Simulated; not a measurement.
All-electron atom: Rf V in [Rn] 5f14 (the NIST ground configuration). All-electron calculation, scalar-relativistic Kohn-Sham, LDA (Slater exchange, VWN5 correlation), spin-unpolarised, spherical densities, point nucleus. Program: a radial shooting solver on a logarithmic mesh with Libxc functionals. Some entries of the table are withheld. Estimate them.

orbital  occ.  eigenvalue (eV)  r(max) (bohr)
1s          2        -158240.6       0.006315
2s          2        -31127.59        0.03935
2p          6        -24442.86        0.03522
3s          2        -8183.013         0.1127
3p          6        -6380.067         0.1191
3d         10        -5127.749        0.09803
4s          2        -2257.778         0.2498
4p          6        -1673.352         0.2741
4d         10              (1)            (2)
4f         14        -726.2910         0.2348
5s          2        -565.4607         0.5037
5p          6        -375.2971         0.5694
5d         10        -208.4247         0.6318
6s          2        -116.9564          1.042
6p          6         -71.8988          1.274
5f         14         -56.5296         0.7419

Answer. 
(1) 4d eigenvalue (eV): -1196.386
(2) 4d r(max) (bohr): 0.2765

Run time: the calculation behind this took 0.19 s of wall time on one thread (processor not recorded).
